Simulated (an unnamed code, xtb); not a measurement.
Molecule: InH2, net charge 0, doublet state. SMILES: [InH2]

Atoms: In1, H2, H3. Bonds: In1-H2, In1-H3.

Optimised bond lengths (Å) and angles (degrees) at several levels: GFN-FF with xtb; SVWN5/def2-TZVP with the unnamed code; PBE/def2-TZVP with the unnamed code; r2SCAN/def2-TZVP with the unnamed code; PBE0/def2-TZVP with the unnamed code; wB97X-V/def2-TZVP with the unnamed code; MP2/def2-TZVP with the unnamed code (unrestricted reference; the In 4s, 4p and 4d shells are frozen, so only the valence electrons are correlated).

| coordinate | GFN-FF | SVWN5/def2-TZVP | PBE/def2-TZVP | r2SCAN/def2-TZVP | PBE0/def2-TZVP | wB97X-V/def2-TZVP | MP2/def2-TZVP |
|---|---|---|---|---|---|---|---|
| In1-H2 | 1.703 | 1.759 | 1.779 | 1.758 | 1.758 | 1.748 | ___ |
| H2-In1-H3 | 180.0 | 121.4 | 120.5 | 120.3 | 120.7 | 120.6 | ___ |

**Question.** Fill in the missing entries.

**Answer.** 
- In1-H2, MP2/def2-TZVP: 1.761
- H2-In1-H3, MP2/def2-TZVP: 119.9
